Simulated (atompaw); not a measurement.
thulium (Tm) PAW (atompaw): all-electron and pseudo phase curves

- Element: Tm
- Generator: atompaw 4.2.0.5
- Type: PAW
- Functional: LDA (PW92)
- Relativity: scalar-relativistic
- Frozen core: [Kr] 4d10
- Valence charge: 23
- Reference configuration: 4f13 5s2 5p6 5d0 6s1.5 6p0.5
- Partial waves: 5s (bound): rc 2.25 bohr; 6s (bound): rc 3.00 bohr; 5p (bound): rc 2.60 bohr; 6p (bound): rc 3.00 bohr; 5d (bound, empty): rc 2.45 bohr; 5d channel at 4.55 Ry: rc 3.00 bohr; 4f (bound): rc 1.00 bohr; 4f channel at 3.05 Ry: rc 1.00 bohr
- Local potential: bessel scheme, radius 2.10 bohr
- Core correction: smooth core density matched at 2.65 bohr
- Augmentation charge: sinc compensation charge, radius 2.45 bohr; PAW radius 3.00 bohr; waves and projectors: custom rrkj vanderbiltortho

The phase is arctan(r·u′/u) with u = r·R(r), unwrapped; energies in Ry, scanned from -6 to 5 Ry. A pole is an energy at which the radial function vanishes at the test radius. The pseudo phase is shifted by a multiple of π to meet the all-electron one at the reference energy, and phase errors are pseudo minus all-electron; the curves can meet again beyond the range given. Levels narrower than the energy grid can be missing from the lists of poles.

| channel | radius (bohr) | reference energy (Ry) | poles, all-electron | poles, pseudo | unbroken range about the reference energy with phases within 0.05 rad | phase error 1 Ry above the reference energy (rad) |
| --- | --- | --- | --- | --- | --- | --- |
| s | 3.01 | -0.33 | -3.97, 1.78 | -3.97, 1.66 | below 2.8 | -0.007 |
| p | 3.01 | -0.11 | -1.96, 3.07 | -1.96, 3.37 | below 4.5 | +0.027 |
| d | 3.01 | -0.11 | 0.57 | 0.58 | below 2.2 | +0.005 |
| f | 3.01 | -0.30 | -0.30, 3.28 | -0.30, 3.28 | the whole range | +0.001 |

Phases in the d channel:

```tsv
E (Ry)	all-electron	pseudo
-6.00	1.434	1.434
-5.52	1.428	1.428
-5.04	1.421	1.421
-4.56	1.413	1.413
-4.08	1.403	1.404
-3.60	1.392	1.392
-3.12	1.378	1.378
-2.64	1.359	1.360
-2.16	1.334	1.335
-1.68	1.296	1.297
-1.20	1.230	1.231
-0.72	1.071	1.073
-0.24	0.185	0.186
0.24	-1.367	-1.365
0.72	-1.624	-1.620
1.20	-1.753	-1.746
1.68	-1.900	-1.887
2.16	-2.223	-2.186
2.64	-3.347	-3.260
3.12	-4.236	-4.220
3.60	-4.479	-4.476
4.08	-4.584	-4.583
4.56	-4.644	-4.644
```

Run time: the atompaw run behind this took 42 s of wall time on one thread (processor not recorded).
